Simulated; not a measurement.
Program: an electronic-structure code.

Input file:

```yaml
crystal:
  periodic: [false, false, false]
  atoms:
    - { symbol: Ge, position_ang: [-0.18382, -0.393655, 0.226807] }
    - { symbol: H, position_ang: [-0.552148, -0.177426, 1.672231] }
    - { symbol: O, position_ang: [1.548355, -0.365929, -0.003208] }
    - { symbol: H, position_ang: [1.841453, -0.892284, -0.746087] }
    - { symbol: F, position_ang: [-0.908551, 0.821505, -0.757366] }
    - { symbol: O, position_ang: [-0.7389, -1.900345, -0.468154] }
    - { symbol: H, position_ang: [-1.523668, -1.831541, -1.00978] }
    - { symbol: S, position_ang: [1.49667, 2.569433, 1.595953] }
    - { symbol: H, position_ang: [2.082946, 1.685322, 0.774813] }
    - { symbol: H, position_ang: [1.970264, 1.96212, 2.694691] }
basis:
  gaussian: { orbitals: def2-SVP }
hamiltonian:
  xc: { name: BHLYP }
  dispersion: d4
neb:
  order_check: false
  images: 7
  f_tol: 0.05
  max_iterations: 8
  max_displacement: 0.02
  optimiser: fire
  final_atoms:
    - { symbol: Ge, position_ang: [-0.04316916, 0.21083588, -0.36687365] }
    - { symbol: H, position_ang: [2.12830814, -0.02498261, 2.68086628] }
    - { symbol: O, position_ang: [1.4655625, -0.31600688, 0.32626906] }
    - { symbol: H, position_ang: [1.76328647, -1.18158454, 0.04865434] }
    - { symbol: F, position_ang: [0.14411978, 0.15851589, -2.08188046] }
    - { symbol: O, position_ang: [-1.34543216, -0.90391434, -0.0628953] }
    - { symbol: H, position_ang: [-1.78667926, -1.21354797, -0.85279387] }
    - { symbol: S, position_ang: [-0.46479835, 2.20874661, 0.38204965] }
    - { symbol: H, position_ang: [0.84041877, 2.49986121, 0.50160413] }
    - { symbol: H, position_ang: [8.33098425, 6.03927674, 9.40489981] }
  initial_path: idpp
```

Launched with:

```bash
$ dft run input.yaml --threads 4 --pin off --max-ram 5120MiB --backend cpu --events-out ev --progress --plain --runs-dir out
```

What happens when this is run, and what is wrong with the input?

One atom of the last end point was typed 6 Å (or 6 cell lengths) along each axis away from where it belongs. The program accepted the input, but its numbers aren't properties of this system. The run was cut off at its time limit.

```
NEB end point (image 0): max|allowed force component| = 2.936e-2 eV/Å (the criterion of neb.relax_end_points is 1.000e-2)
WARN: NEB end point (image 8): max|allowed force component| = 1.279e-1 eV/Å (the criterion of neb.relax_end_points is 1.000e-2). That is over neb.f_tol: it is no minimum, so the barrier can be far off. Relax it first
NEB iter   1: max|band force component| = 3.694e0 eV/Å  barrier→ = 10.9837 eV  barrier← = 2.1295 eV  Δτ_max = 0.0200 Å  (583 SCF iters)
NEB iter   2: max|band force component| = 3.183e0 eV/Å  barrier→ = 10.9195 eV  barrier← = 2.0653 eV  Δτ_max = 0.0200 Å  (312 SCF iters)
NEB iter   3: max|band force component| = 3.170e0 eV/Å  barrier→ = 10.8504 eV  barrier← = 1.9962 eV  Δτ_max = 0.0200 Å  (312 SCF iters)
NEB iter   4: max|band force component| = 3.127e0 eV/Å  barrier→ = 10.7839 eV  barrier← = 1.9297 eV  Δτ_max = 0.0200 Å  (313 SCF iters)
NEB iter   5: max|band force component| = 3.054e0 eV/Å  barrier→ = 10.7181 eV  barrier← = 1.8639 eV  Δτ_max = 0.0200 Å  (297 SCF iters)
Error: SIGTERM received: run cancelled behind 449 evaluations of the mean field
```

Time and hardware: the BHLYP-D4/def2-SVP path search behind this (10 atoms in its input) was stopped at its time limit after 90 s of wall time on 4 threads of Arm Neoverse V2, with a peak memory of 0.31 GiB. The host was shared, so the time is rough. The program was a development build.
